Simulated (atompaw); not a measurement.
Np: one change to a PAW (atompaw) potential, before and after

| Item | Value |
| --- | --- |
| Element | neptunium (Np) |
| Generator | atompaw 4.2.0.5 |
| Type | PAW |
| Functional | LDA (PW92) |
| Relativity | non-relativistic |
| Frozen core | [Xe] 4f14 5d10 |
| Valence charge | 15 |
| Reference configuration | 5f4 6s2 6p6 6d1 7s2 7p0 |
| Partial waves | 6s (bound): rc 2.20 bohr; 7s (bound): rc 3.00 bohr; 6p (bound): rc 3.00 bohr; 7p (bound, empty): rc 3.00 bohr; 6d (bound): rc 3.00 bohr; 6d channel at 0.15 Ry: rc 3.00 bohr; 5f (bound): rc 3.00 bohr; 5f channel at 0.7 Ry: rc 3.00 bohr |
| Local potential | bessel scheme, radius 2.70 bohr |
| Core correction | smooth core density matched at 2.15 bohr |
| Augmentation charge | sinc compensation charge, radius 2.55 bohr; PAW radius 3.00 bohr; waves and projectors: custom rrkj gramschmidtortho |

All-electron outer shells of the reference configuration (LDA (PW92), non-relativistic, ld1.x):

```tsv
shell	level (eV)	outermost node (bohr)	outermost maximum (bohr)
5p	-199.19	0.42	0.73
5d	-110.67	0.42	0.78
6s	-37.06	0.87	1.52
6p	-22.94	0.91	1.66
5f	-11.27	0.42	0.97
6d	-3.90	1.04	2.24
7s	-3.60	1.98	3.97
7p	-1.49	2.27	5.04
```

Change: scalar-relativistic.

Cutoffs: the cutoffs (Ry, on a coarse ladder) from which the occupation-weighted sum of valence levels, in a spherical-Bessel basis at the reference potential, stays within 10 and 1 mRy of its value at 400 Ry; they do not see the model core or the augmentation charge, which bear on the density cutoff.

Question: What does the change do?

Answer: The potential gets neither clearly harder nor softer (15 Ry and 21 Ry → 15 Ry and 21 Ry); the f channel sets the loose cutoff, while the largest relative change is in s, which becomes harder; neither file shows a bound ghost.

| quantity | base | changed |
| --- | --- | --- |
| cutoff, loose | 15 Ry | 15 Ry |
| cutoff, tight | 21 Ry | 21 Ry |
| loose cutoff by channel (10 mRy a level) | s 8 Ry, p 6 Ry, d 8 Ry, f 12 Ry | s 10 Ry, p 6 Ry, d 8 Ry, f 12 Ry |
| bound ghosts | none | none |
| s: phases at 3.02 bohr within 0.05 rad from the reference energy up to (Ry; the scan ends near 5) | to the end of the scan | 2.3 |
| p: phases at 3.02 bohr within 0.05 rad from the reference energy up to (Ry; the scan ends near 5) | 1.0 | 0.9 |
| d: phases at 3.02 bohr within 0.05 rad from the reference energy up to (Ry; the scan ends near 5) | 3.0 | 3.2 |
| f: phases at 3.02 bohr within 0.05 rad from the reference energy up to (Ry; the scan ends near 5) | 1.2 | 1.4 |
| lowest overlap eigenvalue by channel | s 0.06, p 0.09, d 0.89, f 0.92 | s 0.39, p 0.09, d 0.95, f 0.91 |

 The cutoffs see the waves, projectors and local potential, not the compensation charge or the core.

Timing: of two timed runs behind this, the shorter took 2.1 s of wall time and the longer 14 s, on one thread (processor not recorded).
